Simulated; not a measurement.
Reactions of `[SiH3][AlH][Cl]`.

Gas-phase electronic energies from the program, PBE0-D4/def2-TZVP geometries. CCSD(T)/CBS is the MP2 limit (def2-TZVPP, def2-QZVPP) plus CCSD(T) − MP2 in def2-TZVPP, frozen cores. This one scheme is used for every species. DFT in def2-TZVPP. B3LYP here is the variant with VWN-RPA as its local correlation; programs differ in this. def2 core potentials past Kr. For Sb outer-core shells are correlated without core-valence functions, which leaves a few kJ/mol of doubt a bond. Each species was taken in one conformer, which may not be the lowest. Close contacts that the SMILES don't draw, and that count in the energies: Al···F 2.02 Å in `FC[SiH2][AlH][Cl]`; H···Al 1.82 Å in `[AlH2][SiH2][O][AlH][SiH3]`.

| reaction | CCSD(T)/CBS(def2) (eV) |
| --- | --- |
| `[SiH3][AlH][Cl]` + `O=CO` → `O=CO[SiH3]` + `[AlH2][Cl]` | -0.75 |
| `[SiH3][AlH][Cl]` + NH₃ → `[NH2][AlH][Cl]` + SiH₄ | -0.97 |
| `[SiH3][AlH][Cl]` + `[OH][Al]([SH])[CH2]F` → `FC[SiH2][AlH][Cl]` + `[OH][AlH][SH]` | ? |
| `[SiH3][AlH][Cl]` + `P[O][SbH2]` → `P[SiH2][AlH][Cl]` + `[OH][SbH2]` | -0.37 |
| `[SiH3][AlH][Cl]` + CH₃SH → `C[S][AlH][Cl]` + SiH₄ | ? |
| `[SiH3][AlH][Cl]` + `O=C=NP` → `O=C=[N][AlH][Cl]` + `[SiH3]P` | -1.80 |
| `[SiH3][AlH][Cl]` + `NCF` → `FCN[SiH3]` + `[AlH2][Cl]` | ? |
| `[SiH3][AlH][Cl]` + `O[SiH2][AlH2]` → `[AlH2][SiH2][O][AlH][SiH3]` + HCl | -0.47 |
| `[SiH3][AlH][Cl]` + `C#C[SiH3]` → `C#C[SiH2][AlH][SiH3]` + HCl | 1.56 |
| `[SiH3][AlH][Cl]` + `B[SiH2]C[SiH3]` → `[SiH3][CH2][AlH][Cl]` + `B[SiH2][SiH3]` | -0.21 |

(1) Fill in the missing values. (Estimate.)

Largest T1 diagnostic: 0.017, for `O=C=NP`.

Results:

(1) The calculation gave: `[SiH3][AlH][Cl]` + `[OH][Al]([SH])[CH2]F` → `FC[SiH2][AlH][Cl]` + `[OH][AlH][SH]`: -0.30 eV; `[SiH3][AlH][Cl]` + CH₃SH → `C[S][AlH][Cl]` + SiH₄: -1.11 eV; `[SiH3][AlH][Cl]` + `NCF` → `FCN[SiH3]` + `[AlH2][Cl]`: -0.33 eV.

Wall-clock times of runs on species here (2 to 13 atoms): PBE0-D4/def2-TZVPP single point (28 runs), 0.2 to 8.5 s each; MP2/def2-QZVPP single point (21 runs), 4.4 to 47 s each; PBE0-D4/def2-TZVP relaxation (28 runs), 0.65 s to 3.1 min each; PBE0-D4/def2-TZVP vibrational analysis (26 runs), 1.5 s to 5.2 min each. They ran on 2 to 4 threads of various AMD EPYC, Arm Neoverse and Intel Xeon processors (where recorded). Some hosts were shared, so the times are rough. The program was a development build.
